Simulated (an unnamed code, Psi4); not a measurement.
Input for Psi4:
```
memory 2 GB

molecule mol {
1 1
  C    -2.949279    0.264206   -0.044076
  C    -1.718966   -0.556580   -0.410393
  C    -0.444625   -0.048357    0.006122
  C     0.728606   -0.837299    0.224933
  C     2.100306   -0.223421   -0.132010
  C     2.294877    1.214187    0.322334
  H    -3.153902    0.169078    1.019640
  H    -2.813848    1.317324   -0.275346
  H    -3.817941   -0.097586   -0.585440
  H    -1.845227   -1.625078   -0.204659
  H    -1.608093   -0.501842   -1.515004
  H    -0.364084    1.023704    0.170653
  H     0.728884   -0.897410    1.332450
  H     0.634509   -1.863284   -0.141436
  H     2.210796   -0.285466   -1.216495
  H     2.871253   -0.853537    0.311028
  H     1.667849    1.907093   -0.232832
  H     2.096551    1.326447    1.385633
  H     3.327742    1.504141    0.150344
}

set basis def2-svp
set reference rhf
set freeze_core true
set mp2_type conv
set scf_type pk
set puream true
set d_convergence 1e-8

energy('mp2')
print_variables()
```

Task: Convert this to an input for the unnamed code.

Result: Several could match; the one computed here: 
Unnamed-code input:
```yaml
crystal:
  periodic: [false, false, false]
  atoms:
    - {symbol: C, position_ang: [-2.94927901, 0.26420603, -0.04407592]}
    - {symbol: C, position_ang: [-1.71896567, -0.55657957, -0.41039254]}
    - {symbol: C, position_ang: [-0.44462500, -0.04835749, 0.00612175]}
    - {symbol: C, position_ang: [0.72860557, -0.83729902, 0.22493308]}
    - {symbol: C, position_ang: [2.10030586, -0.22342099, -0.13200974]}
    - {symbol: C, position_ang: [2.29487662, 1.21418713, 0.32233409]}
    - {symbol: H, position_ang: [-3.15390196, 0.16907799, 1.01963996]}
    - {symbol: H, position_ang: [-2.81384841, 1.31732401, -0.27534581]}
    - {symbol: H, position_ang: [-3.81794084, -0.09758623, -0.58543955]}
    - {symbol: H, position_ang: [-1.84522700, -1.62507805, -0.20465902]}
    - {symbol: H, position_ang: [-1.60809313, -0.50184246, -1.51500375]}
    - {symbol: H, position_ang: [-0.36408382, 1.02370447, 0.17065270]}
    - {symbol: H, position_ang: [0.72888414, -0.89740958, 1.33245024]}
    - {symbol: H, position_ang: [0.63450917, -1.86328353, -0.14143623]}
    - {symbol: H, position_ang: [2.21079635, -0.28546585, -1.21649530]}
    - {symbol: H, position_ang: [2.87125251, -0.85353746, 0.31102804]}
    - {symbol: H, position_ang: [1.66784948, 1.90709255, -0.23283176]}
    - {symbol: H, position_ang: [2.09655113, 1.32644675, 1.38563261]}
    - {symbol: H, position_ang: [3.32774218, 1.50414099, 0.15034367]}
basis:
  gaussian:
    orbitals: def2-SVP
total_charge: 1
magnetization: {spin_polarized: false}
correlation: {method: mp2, electrons: outside_noble_gas}
accuracy: high
```

Both were run: Psi4 gave -235.154076 Eh and the unnamed code -235.154076 Eh, 0.000 mEh apart.
